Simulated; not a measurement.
The numbers below are computed, except where a source is named.
V, configuration [Ar] 3d3 4s2.

Code: a radial shooting solver on a logarithmic mesh with Libxc functionals. Model: non-relativistic Kohn-Sham, exchange-only PBE, spin-polarised, spherical densities, point nucleus; open shells are filled with parallel spins first.

Energy parts (hartree):
total: -942.71656
kinetic: 942.71656
electron-nucleus: -2236.56009
Hartree: 395.06972
exchange: -43.94275

Orbitals (lengths in bohr, moments of r in powers of bohr):
orbital  occ.  eigenvalue (hartree)   <1/r>     <r^2>      <r>
1s down     1             -195.6962   22.52  0.006031  0.06705
1s up       1             -195.6957   22.52  0.006031  0.06705
2s up       1             -21.83501   4.731    0.1145   0.3113
2s down     1             -21.79646   4.738    0.1142   0.3109
2p up       3             -18.41077   4.674   0.09338   0.2753
2p down     3             -18.38158   4.680   0.09304   0.2749
3s up       1              -2.54358   1.471     1.056   0.9565
3s down     1              -2.42724   1.468     1.059   0.9578
3p up       3              -1.61717   1.346     1.227    1.020
3p down     3              -1.50230   1.342     1.237    1.023
3d up       3              -0.20187  0.9702     2.690    1.415
4s up       1              -0.16146  0.3921     13.01    3.342
4s down     1              -0.12955  0.3562     15.67    3.655
3d down     0              -0.10148  0.9146     3.604    1.584

The highest occupied level is 4s down at -3.525 eV. The electron density at the nucleus is 8188 e/bohr^3. For comparison, the ionisation energy in NIST's Atomic Spectra Database is 6.746 eV (measured). In exact Kohn-Sham theory the highest level is minus the ionisation energy, but local and semilocal functionals leave it too shallow, through self-interaction and a potential that decays too fast; potentials with the right tail come closer. The spin density at the nucleus is 0.1571 e/bohr^3 (1s 0.0052, 2s -0.8548, 3s 0.2227, 4s 0.7840), a Fermi contact field of 8.24 T. Virial ratio -V/T = 2.00000. The density falls to 0.001 e/bohr^3 at r = 4.78 bohr. Summed over all electrons, <r^2> = 47.05 bohr^2, which gives a Langevin (diamagnetic) susceptibility term of -37.3 x 10^-6 cm^3/mol. Spin moment in Bohr magnetons: 3.

Time and hardware: the calculation behind this took 0.1 s on one thread (processor not recorded).
